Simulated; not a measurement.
The gradient vanishes at this geometry of C3H5Ga, reached from a start meant as C3H5Ga (point group Cs).

```xyz
9

Ga     0.1428    -0.3514     0.9444
C      1.7122    -0.2959     0.0087
C     -1.3974    -0.1609    -0.7576
C     -1.2003     0.9917    -0.3580
H      1.7086     0.0618    -1.0230
H      2.6885    -0.5966     0.3946
H     -0.6559    -0.6622     2.2360
H     -1.7636    -1.0402    -1.2586
H     -1.2350     2.0536    -0.1865
```
Charge 0, spin multiplicity 1.

Problem. Is this stationary point a minimum or a saddle point for PBE/def2-TZVP, restricted as run? Give the evidence from the Hessian.

Solution. Minimum. Modes (cm⁻¹): 53, 147, 191, 242, 340, 524, 531, 563, 598, 616, 680, 682 (the lowest ones). Another start of this set ends 56.1 kcal/mol lower at this level (C1=[CH][GaH][CH2]1; Cs).
